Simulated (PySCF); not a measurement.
Spectrum to structure. Computed with PySCF 2.14.0, density-fitted response routines, TDDFT B3LYP/def2-SVPD, vertical, gas phase, core orbitals frozen in the response. Geometries: PBE0-D3(BJ)/def2-SVP, one conformer each.

| state | E (eV) | f | main configurations (H = HOMO, L = LUMO) |
| --- | --- | --- | --- |
| S1 | 4.91 | 0.0008 | H→L (96%) |
| S2 | 6.28 | 0.013 | H→L+1 (98%) |
| S3 | 6.63 | 0.0004 | H-2→L (93%) |
| S4 | 6.78 | 0.287 | H-1→L (92%) |
| S5 | 7.11 | 0.0012 | H→L+3 (65%), H-1→L+1 (27%) |
| S6 | 7.12 | 0.0009 | H-1→L+1 (71%), H→L+3 (25%) |
| S7 | 7.35 | 0.021 | H→L+2 (92%) |
| S8 | 7.65 | 0.024 | H→L+4 (64%), H-2→L+1 (33%) |
| S9 | 7.68 | 0.013 | H-2→L+1 (63%), H→L+4 (32%) |
| S10 | 7.81 | 0.0047 | H-3→L (95%) |

Triplets computed (Tamm–Dancoff): 4.47, 5.41, 6.22, 6.26 eV.

**Question.** Which structure fits? All have the formula C4H10BNO.
A. `C=CCOBNC`
B. `C=C(C)COBN`
C. `CB(C)NC(C)=O`

**Answer.** C. Its S1, at 4.91 eV, is the lowest among the candidates; the nearest of the others has S1 at 5.88 eV. S1 is HOMO→LUMO (96%). Löwdin shares by element: HOMO oxygen 64%, carbon 18% or more, nitrogen 6%; LUMO carbon 23% or more, boron 20%, oxygen 20%, nitrogen 10% (atoms not listed hold the other 26%). At the same level the other candidates give, for their lowest levels:
- `C=CCOBNC`: 5.88 eV (f 0.032); 6.22 eV (f 0.013); 6.96 eV (f 0.261); 7.00 eV (f 0.086); 7.06 eV (f 0.044); T1 4.42 eV; HOMO -6.83, LUMO -0.22 eV
- `C=C(C)COBN`: 6.43 eV (f 0.024); 6.70 eV (f 0.031); 6.91 eV (f 0.067); 7.03 eV (f 0.058); 7.10 eV (f 0.142); HOMO -7.07, LUMO -0.08 eV

Shape of the structure used: `[CH3:1][B:2]([CH3:3])[NH:4][C:5]([CH3:6])=[O:7]`: C1–B2–N4–C5 180°, B2–N4–C5–C6 180°.

Cost: 3 timed runs behind this (TDDFT B3LYP/def2-SVPD; inputs of 17 atoms) took 94 s to 4.6 min of wall time each, on one thread of Arm Neoverse N1 (where recorded). Some hosts were shared with other jobs.
